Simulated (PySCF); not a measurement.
C₄H₉Cl₃Sn (SMILES CCC[CH2][Sn]([Cl])([Cl])[Cl]), singlet, at a GFN2-xTB geometry (such geometries of metal compounds can be far from the true shape) (core potentials on Sn). Base run: DF-B3LYP/def2-SV(P) in PySCF.

PySCF was given this input:
```python
from pyscf import gto, scf, dft

mol = gto.M(
    atom='''
C    -4.391860   -0.362715   -0.122096
C    -2.979753   -0.397341   -0.689992
C    -2.185873   -1.580370   -0.145812
C    -0.801153   -1.687628   -0.713546
Sn    0.583888   -0.006596   -0.016441
Cl    0.704224    1.830881   -1.472699
Cl   -0.058770    0.868695    2.065512
Cl    2.801128   -0.717010    0.268109
H    -4.933809   -1.269259   -0.383940
H    -4.938858    0.489283   -0.516646
H    -4.363698   -0.279109    0.961719
H    -2.464284    0.531537   -0.427279
H    -3.021948   -0.458313   -1.779697
H    -2.149830   -1.526486    0.945238
H    -2.709678   -2.509717   -0.401691
H    -0.274357   -2.580087   -0.386092
H    -0.777998   -1.603365   -1.796580
''',
    basis='def2-sv(p)',
    ecp={'Sn': 'def2-sv(p)'},
    charge=0,
    spin=0,
    verbose=3,
)

mf = dft.RKS(mol)
mf.xc = 'b3lyp'
mf = mf.density_fit(auxbasis='def2-universal-jkfit')
mf.kernel()
```

Variants of this job, named by their change:

```tsv
change	ΔE vs base (kcal/mol)	<S^2>	SCF cycles	dipole (D)	outcome
base	0.000	0.000	13	4.33	converged
charge = -1; multiplicity = 2	-10.95	0.754	14	-	converged
reference = unrestricted	0.000	0.000	13	4.33	converged
charge = 1; multiplicity = 4; reference = restricted open-shell	-	-	50	-	not converged
charge = 0; multiplicity = 3	94.6	2.006	21	5.48	converged
charge = 1; multiplicity = 2	230.4	0.758	24	-	converged
charge = 0; multiplicity = 3; reference = restricted open-shell	[?]	2.000	18	[?]	converged
charge = 1; multiplicity = 4	328.8	3.759	35	-	converged
charge = -1; multiplicity = 2; reference = restricted open-shell	-10.39	0.750	14	-	converged
charge = 0; multiplicity = 5	[?]	[?]	38	[?]	converged
charge = 2; multiplicity = 1	582.3	0.000	32	-	converged
```

Q: Some entries are withheld; supply them.

A: 
- charge = 0; multiplicity = 3; reference = restricted open-shell, ΔE vs base (kcal/mol): 95.7
- charge = 0; multiplicity = 3; reference = restricted open-shell, dipole (D): 5.51
- charge = 0; multiplicity = 5, ΔE vs base (kcal/mol): 250.8
- charge = 0; multiplicity = 5, <S^2>: 6.006
- charge = 0; multiplicity = 5, dipole (D): 3.15

Open shells are given as the SCF converged; they aren't shown to be the lowest states, and a large step between rows can be another state.

All states are at the same geometry, so the differences are vertical. Another spin state of an ion may lie lower. Anions depend strongly on diffuse functions, and one that lies above the neutral species isn't bound at this level. A row whose <S^2> is well above S(S+1) is a mixture of spin states.
